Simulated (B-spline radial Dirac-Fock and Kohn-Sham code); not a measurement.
## Binding energies of Bk²⁰⁺

System: berkelium as Bk²⁰⁺, 1s2 2s2 2p6 3s2 3p6 3d10 4s2 4p6 4d10 4f14 5s2 5p6 5d9; nuclear rms radius 5.8153 fm (A = 247).

The run's input, task.json:

```json
{"items": [{
  "Z": 97,
  "q": 20,
  "cfg": [[1, 0, 2], [2, 0, 2], [2, 1, 6], [3, 0, 2], [3, 1, 6], [3, 2, 10], [4, 0, 2], [4, 1, 6], [4, 2, 10], [4, 3, 14], [5, 0, 2], [5, 1, 6], [5, 2, 9]],
  "A": 247,
  "rrms": 5.8153,
  "do": ["binding"]
}]}
```

Launch: `python xray_run.py task.json out`

The computed values come from a B-spline atomic structure program: Dirac-Fock ΔSCF + Breit + QED. Correlation energy is missing from these numbers. Energies are counted from the vacuum level. Subshells whose hole state is unreliable or did not converge are left out.

All terms are in eV, carry their sign (relaxation lowers the binding energy) and add up to the binding energy; ⟨r⟩ is the mean radius of the orbital in the initial state.

```
subshell  −ε (Koopmans)  relaxation    Breit      QED  binding energy  ⟨r⟩ (bohr)
       K       132993.7      -99.97  -578.37  -309.89        132005.5       0.013
      L1        25904.9      -55.97   -73.97   -53.12         25721.8       0.052
      L2        25016.2      -62.21  -122.50    -5.60         24825.9       0.042
      L3        20014.8      -54.99   -62.59    -7.27         19890.0       0.053
      M1         7064.2      -28.09   -15.07   -12.48          7008.5       0.136
      M2         6659.1      -29.82   -25.27    -1.70          6602.3       0.127
      M3         5479.2      -25.95   -12.10    -2.00          5439.2       0.147
      M4         4849.8      -29.77   -10.97     0.82          4809.9       0.126
      N1         2217.8       -9.58    -3.68    -3.40          2201.2       0.293
      N2         2031.0       -9.81    -6.23    -0.39          2014.5       0.290
      N3         1709.9       -7.99    -2.60    -0.49          1698.8       0.327
      N4         1414.3       -8.34    -2.04     0.24          1404.2       0.321
      N6          966.2       -8.87    -0.25     0.23           957.3       0.316
      N7          950.5       -8.59     0.16     0.17           942.2       0.321
      O1          832.5       -1.70    -0.99    -0.93           828.9       0.594
      O2          752.6       -1.64    -1.60    -0.09           749.3       0.609
      O3          666.5       -1.23    -0.63    -0.12           664.5       0.674
    O4,5          534.7       -1.03    -0.29     0.05           533.4       0.737
```

For the deepest level, K (1s), the Breit terms make up -0.438 % of the binding energy, QED -0.235 % and orbital relaxation -0.076 %.

Going to the tabulated ground configuration of the next ion removes an electron from O4,5 (5d), computed at 533.4 eV. NIST lists 526 ± 4 eV as the ionisation energy of this species (theoretical), -7.40 eV from the computed value. Where a p, d or f shell is open in either ion the computed value averages over both j values and all terms, while the table refers to the lowest levels; that difference holds spin-orbit splitting (largest in heavy or highly charged ions), term energies where several electrons share open shells, and correlation, and it can reach 10 % or more.
